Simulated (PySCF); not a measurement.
Computed with ωB97X-D3(BJ)/def2-TZVP (PySCF 2.14.0). Isolated molecules, 0 K electronic values unless said otherwise. Excitations are Tamm–Dancoff values on a coarser integration grid. The basis has no diffuse functions, so Rydberg states are missing or too high.

Reference species (SMILES): `C1=C[SiH2]1` (neutral, multiplicity 1).

```json
{
 "HOMO": "-9.92 eV",
 "dipole_moment": "0.37 D",
 "T1 excitation (TDA)": "4.96 eV",
 "brightest of the four lowest singlets (TDA)": "7.21 eV"
}
```

Changed species: `C1=[SiH]C1`.

Predict the effect on the HOMO, dipole moment, T1 excitation (TDA) and brightest of the four lowest singlets (TDA).

the HOMO rises by 1.67 eV, to -8.25 eV; the dipole moment goes up by 1.12 D, to 1.49 D; the T1 excitation (TDA) falls by 2.55 eV, to 2.41 eV; the brightest of the four lowest singlets (TDA) decreases by 2.78 eV, to 4.43 eV.
